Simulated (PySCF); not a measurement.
**Pb(CN)2 at several levels of theory**

Computed with PySCF 2.14.0 (density fitting, no spin-orbit coupling) at the geometry relaxed with r2SCAN:

```xyz
5
Pb(CN)2 (singlet)
Pb    1.2598   -0.7847    0.0000
C    -0.0967    0.0603    1.6382
N    -0.6986    0.4351    2.5683
C    -0.0967    0.0603   -1.6382
N    -0.6986    0.4351   -2.5683
```

```
    level                                              basis    state  HOMO (eV)  gap (eV)  charge on Pb1 (e)  dipole about the centre of mass (D)  largest force component (eV/Å)
   r2SCAN     Pb def2-SVP with ECP60, C def2-SVP, N def2-SVP  singlet      -7.92      3.18               0.83                                 6.55                            0.01
CAM-B3LYP                                           the same  singlet     -10.20      6.90               0.80                                 6.74                            1.02
   r2SCAN  Pb def2-TZVP with ECP60, C def2-TZVP, N def2-TZVP  singlet      -8.05      3.23               0.86                                 6.81                            0.76
   r2SCAN          Pb x2c-SVPall, C x2c-SVPall, N x2c-SVPall  singlet      -7.93      3.19               0.91                                 6.57                            0.56
```

Charges are Mulliken's, which hang on the basis. The relaxation used the grid (50, 194), these runs (75, 302) or, all-electron (x2c bases, spin-free X2C Hamiltonian), (99, 590).

Q: A further run in the first row's basis gives HOMO (eV) -7.45, gap (eV) 2.76, charge on Pb1 (e) 0.74, dipole about the centre of mass (D) 6.28, largest force component (eV/Å) 1.03. Which level was it?
A. revPBE
B. BP86
C. TPSSh

A: A. The others give HOMO -7.66 eV (BP86); -8.17 eV (TPSSh).

In the first row's basis the gap widens with exact exchange: 2.7 to 3.2 eV for BP86, revPBE, r2SCAN (none); 3.7 eV for TPSSh (a fixed share); 6.9 eV for CAM-B3LYP (rising or full at long range).

No frequency check is given that shows the relaxed geometry to be a minimum.

Cost: 7 timed runs behind this (inputs of 5 atoms) took 2.2 to 21 s of wall time each (median 2.9 s), on 2 threads of Arm Neoverse V2. The hosts were shared with other jobs, which can slow a run.
